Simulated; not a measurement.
Minus the highest occupied eigenvalue as an estimate of the ionisation energy, Md to Md19+. The LB94 potential has the -1/r tail that LDA and GGA lack but no energy functional. Method: non-relativistic Kohn-Sham, LB94 model potential, spin-polarised, spherical densities, point nucleus; open shells are filled with parallel spins first (spin-orbit coupling, left out, can overturn this in heavy ions); relativity is left out, which matters for an element this heavy; computed with a radial shooting solver on a logarithmic mesh with Libxc functionals.

| species | configuration | HOMO | -e(HOMO) (eV) | <r> (bohr) | IE, NIST (eV) | kind |
|---|---|---|---|---|---|---|
| Md | [Rn] 5f13 7s2 | 7s down | 6.051 | 4.23 | 6.6 | semi-emp. |
| Md+ | [Rn] 5f13 7s1 | 7s up | 11.621 | 3.86 | 12.4 | semi-emp. |
| Md2+ | [Rn] 5f13 | 5f down | 35.865 | 0.986 | 24.3 | semi-emp. |
| Md3+ | [Rn] 5f12 | 5f down | 52.857 | 0.957 | 40.0 | semi-emp. |
| Md4+ | [Rn] 5f11 | 5f down | 71.081 | 0.931 | 54 | theory |
| Md5+ | [Rn] 5f10 | 6p down | 87.162 | 1.53 | 76 | theory |
| Md6+ | [Rn] 5f9 | 6p down | 103.19 | 1.49 | 96 | theory |
| Md7+ | [Rn] 5f8 | 6p down | 119.82 | 1.45 | 115 | theory |
| Md8+ | [Rn] 5f7 | 6p down | 137.01 | 1.42 | 144 | theory |
| Md9+ | [Rn] 5f6 | 6p down | 155.34 | 1.38 | 162 | theory |
| Md10+ | [Rn] 5f5 | 6p down | 174.23 | 1.35 | 187 | theory |
| Md11+ | [Rn] 5f4 | 6p down | 193.64 | 1.32 | 215 | theory |
| Md12+ | [Hg] 5f7 6p2 | 6p up | 207.71 | 1.32 | 240 | theory |
| Md13+ | [Hg] 5f6 6p2 | 6p up | 227.36 | 1.30 | 260 | theory |
| Md14+ | [Hg] 5f6 6p1 | 6p up | 245.41 | 1.28 | 282 | theory |
| Md15+ | [Hg] 5f6 | 6s down | 285.42 | 1.21 | 307 | theory |
| Md16+ | [Hg] 5f5 | 6s down | 307.36 | 1.19 | 334 | theory |
| Md17+ | [Hg] 5f4 | 6s down | 329.74 | 1.17 | 360 | theory |
| Md18+ | [Hg] 5f3 | 6s down | 352.56 | 1.15 | 386 | theory |
| Md19+ | [Hg] 5f2 | 6s down | 375.79 | 1.14 | 412 | theory |

Reference values: NIST Atomic Spectra Database (exp. = measured, semi-emp. = semi-empirical, theory = theoretical value adopted there). Relativity is left out here, which matters for elements this heavy. Open shells are spherical and high-spin; term and fine-structure splittings are not resolved. For the highly charged ions the gap to NIST does not measure LB94 alone. Relativity, which these runs lack, binds the s electron of Md19+ more strongly by about 3 eV (Dirac minus Schroedinger energy of a one-electron ion with the same level; inner penetration adds to it), while NIST minus -e(HOMO) is 36.205 eV. Steps in the NIST column where removal passes from j = l + 1/2 to j = l - 1/2 have no counterpart in these runs.

Cost: 20 timed runs behind this took 0.24 to 5.8 s of wall time each (median 0.29 s), on one thread (processor not recorded).
